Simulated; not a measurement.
All-electron atom: the curium ion Cm+ in [Rn] 5f7 7s1 6f1 (not the ground configuration). Method: scalar-relativistic Kohn-Sham, PBE, spin-polarised, spherical densities, point nucleus; open shells are filled with parallel spins first (spin-orbit coupling, left out, can overturn this in heavy ions); computed with a radial shooting solver on a logarithmic mesh with Libxc functionals.

Radial electron density D(r) = 4 pi r^2 rho(r):

```
   r/bohr * D(r) (the largest magnitude, 191, reaches the edge; | marks zero)
0.0008759 |      *
 0.001044 |        *
 0.001236 |         *
 0.001473 |            *
 0.001743 |              *
 0.002062 |                 *
 0.002458 |                     *
 0.002908 |                        *
 0.003468 |                            *
 0.004102 |                                *
 0.004891 |                                   *
 0.005786 |                                      *
 0.006845 |                                       *
 0.008162 |                                        *
 0.009655 |                                       *
  0.01151 |                                     *
  0.01362 |                                   *
  0.01624 |                                  *
  0.01921 |                                    *
  0.02273 |                                       *
   0.0271 |                                             *
  0.03206 |                                                   *
  0.03822 |                                                      *
  0.04522 |                                                     *
  0.05392 |                                                *
  0.06378 |                                           *
  0.07545 |                                           *
  0.08997 |                                                *
   0.1064 |                                                    *
   0.1269 |                                                  *
   0.1501 |                                          *
    0.179 |                                  *
   0.2118 |                                 *
   0.2505 |                                     *
   0.2987 |                                     *
   0.3534 |                             *
   0.4214 |                   *
   0.4984 |             *
   0.5944 |            *
   0.7031 |           *
   0.8317 |         *
   0.9918 |      *
    1.173 |    *
    1.399 |   *
    1.655 |  *
    1.973 | *
    2.334 |*
    2.761 *
    3.293 *
    3.895 *
    4.645 *
    5.494 *
    6.552 *
     7.75 *
    9.168 *
    10.93 *
    12.93 *
    15.42 *
    18.24 *
    21.75 *
```

D(r) has 5 maxima, at r = 0.00784, 0.0398, 0.112, 0.274, 6.98 bohr, and minima at 0.0161, 0.0702, 0.195, 6.24 bohr, inside which lie 1.83, 10.78, 30.15, 94.28 electrons.

Time and hardware: the run behind this took 0.43 s of wall time on one thread (processor not recorded).
